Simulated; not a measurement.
Program: an electronic-structure code. Geometries: PBE0-D4/def2-TZVP. ΔE: electronic, gas phase. CBS: MP2 limit from def2 TZ/QZ plus the TZ coupled-cluster correction, frozen cores. This one scheme is used for every species. Functionals use def2-TZVPP. Triplets are unrestricted, without spin–orbit coupling. def2 core potentials past Kr. For Sb outer-core shells are correlated without core-valence functions, which leaves a few kJ/mol of doubt a bond. Each species was taken in one conformer, which may not be the lowest.

Reaction (formal loss of a carbene): `[CH3][SbH][CH2]S` → `[CH2]` (triplet) + `[CH3][SbH][SH]`

```
             level  ΔE (kcal/mol)
            PBE-D4           85.6
         r2SCAN-D4           77.8
              PBE0           81.2
SCS-MP2/def2-QZVPP           87.2
```

(1) What does CCSD(T)/CBS give? (An estimate is asked.)

Largest T1 diagnostic among the species: 0.012.

Results:

(1) The calculation gave: +84.8 kcal/mol. The listed levels differ from it by 0.8, -7.0, -3.6, 2.4 kcal/mol.

In def2-TZVPP, CCSD(T) changes the Hartree–Fock value by +37.2 kcal/mol (the triples alone add +3.3 kcal/mol) and MP2 changes it by +40.8 kcal/mol. The D4 term adds +3.4 kcal/mol with B3LYP and +1.8 kcal/mol with PBE0; it sums over pairs of atoms, weighted by their polarisabilities, and B3LYP, whose exchange is more repulsive, gets the larger term. From PBE to PBE0 (25 % exact exchange), in def2-TZVPP and without D4, ΔE moves by −2.3 kcal/mol.

B3LYP here is the variant with VWN-RPA as its local correlation; programs differ in this.

CCSD(T)/CBS has its own doubt, a few kJ/mol and more with outer-core shells, so smaller differences from it don't rank the levels.

Wall times of runs on species here (3 to 11 atoms): PBE-D4/def2-TZVPP single point (3 runs), 0.5 to 2.9 s each; r2SCAN-D4/def2-TZVPP single point (3 runs), 0.91 to 7 s each; PBE0-D4/def2-TZVP relaxation (3 runs), 2.4 to 36 s each; CCSD(T)/def2-TZVPP single point (3 runs), 1 s to 3.2 min each. They ran on 2 to 4 threads of various AMD EPYC and Arm Neoverse processors. The hosts were shared with other jobs. The program was a development build.
